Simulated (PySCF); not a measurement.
## Computed structure and properties of Sm(CH3)3

System: Sm(CH3)3 (singlet in the valence; each metal's 4f electrons, 5 of them, lie in its core potential, out of spins and levels); start: displaced along the imaginary mode (C3). Method: PySCF 2.14.0, RKS PBE0, Sm lcecp-1-SVP with ECP51, C def2-SVP, H def2-SVP; non-relativistic Hamiltonian with scalar-relativistic core potentials where named; density fitting; no spin-orbit coupling.

Input of the relaxation:

```python
mol = gto.M(atom='''
Sm     0.00000    -0.00000     0.03017
C      2.43894    -0.01822    -0.10250
H      2.85920     0.64445    -0.90082
H      2.86726     0.38015     0.85534
H      2.90424    -1.02364    -0.25000
C     -1.20370     2.12130    -0.10250
H     -1.98771     2.15392    -0.90082
H     -1.76285     2.29304     0.85534
H     -0.56562     3.02697    -0.25000
C     -1.23525    -2.10308    -0.10250
H     -0.87150    -2.79836    -0.90082
H     -1.10440    -2.67319     0.85534
H     -2.33862    -2.00333    -0.25000''',
    basis={'Sm': 'lcecp-1-SVP', 'C': 'def2-SVP', 'H': 'def2-SVP'},
    ecp={'Sm': 'lcecp-1-SVP'},
    charge=0, spin=0)
mf = dft.RKS(mol, xc='PBE0')
mf.grids.atom_grid = (50, 194)  # f atoms: unpruned, at least (60, 302)
mf = mf.density_fit()  # fitting sets: Sm AutoAux, C def2-universal-JKFIT, H def2-universal-JKFIT
mf.conv_tol = 1e-08; mf.max_cycle = 55
mf.kernel(dm0)  # dm0: converged density of the start geometry
# quasi-Newton relaxation in Cartesian coordinates to a largest gradient under 0.00045 Eh/bohr, steps kept in the point group
```

Run from Python with OMP_NUM_THREADS=2; the lines above give its settings. Where DIIS fails, smearing, a level shift and second-order steps follow.
It took 94 s on 2 threads of Arm Neoverse V2, on a shared host, from the converged density of the start.

Course of the relaxation:

```
step  energy above end (eV)  largest force component within the symmetry (eV/Å)
   0                 0.1725                                               0.317
   1                 0.1502                                               0.134
   2                 0.1378                                               0.161
   3                 0.1223                                               0.158
   4                 0.1056                                               0.117
   5                 0.0829                                               0.334
   6                 0.0674                                               0.096
   7                 0.0503                                               0.063
  12                 0.0031                                               0.083
  13                 0.0006                                               0.059
  14                 0.0002                                               0.034
  15                 0.0001                                               0.014
  16                 0.0001                                               0.030
  17                 0.0000                                               0.012
```
(The steps between are left out.)

Relaxed geometry (C3):

```xyz
13

Sm    0.0000    0.0000    0.8683
C     2.2322    0.0013   -0.0379
H     2.3068    0.7182   -0.8789
H     3.0251    0.2883    0.6817
H     2.5168   -0.9897   -0.4422
C    -1.1172    1.9325   -0.0379
H    -1.7753    1.6387   -0.8789
H    -1.7622    2.4756    0.6817
H    -0.4013    2.6745   -0.4422
C    -1.1150   -1.9338   -0.0379
H    -0.5314   -2.3568   -0.8789
H    -1.2629   -2.7639    0.6817
H    -2.1155   -1.6848   -0.4422
```

```
      contact      Å
 Sm1–C2 (CH3)  2.409
 Sm1–C6 (CH3)  2.409
Sm1–C10 (CH3)  2.409
```

On the finer grid (75, 302):

* HOMO: -6.14 eV
* LUMO: -1.60 eV
* Dipole about the centre of mass: 4.58 D
* Set of Mulliken populations of Sm1 outside the core potential: s 2.40, p 6.15, d 1.31, f 0.04
* D3(BJ) dispersion energy (not in the energies): -0.203 eV

```tsv
atom	Mulliken (e)	Löwdin (e)	spin (e)
Sm1	1.11	0.75	0.00
C2	-0.56	-0.39	0.00
H3	0.07	0.05	0.00
H4	0.05	0.04	0.00
H5	0.07	0.05	0.00
C6	-0.56	-0.39	0.00
H7	0.07	0.05	0.00
H8	0.05	0.04	0.00
H9	0.07	0.05	0.00
C10	-0.56	-0.39	0.00
H11	0.07	0.05	0.00
H12	0.05	0.04	0.00
H13	0.07	0.05	0.00
```

The 4f levels lie in the core potential and are missing. Their spin isn't counted.

On the grid (50, 194), as all that follows. Harmonic modes: a minimum within the noise of the softest modes; lowest 48 cm⁻¹ (negative: unstable), highest 3099 cm⁻¹, zero-point energy 2.687 eV.

Taking off one CH3 (charge -1, singlet; the rest: singlet) in vacuum, both parts rigid, costs 9.27 eV; the small basis without counterpoise inflates it. Most of it is the attraction of opposite charges; other ways to part are cheaper, and one spin state was tried for the rest.

Rigid scan of CH3 along the line from its metal:

(distance to C2 (Å), energy (eV)): (2.11, 0.559), (2.21, 0.219), (2.31, 0.048), (2.41, 0.000), (2.51, 0.038), (2.61, 0.137), (2.81, 0.444), (3.11, 1.016), (3.51, 1.775), (4.01, 2.571)

One start shape was tried, so this needn't be the lowest isomer.

An lcecp potential fixes the number of 4f electrons, so in runs with it no electron can move into or out of that shell.
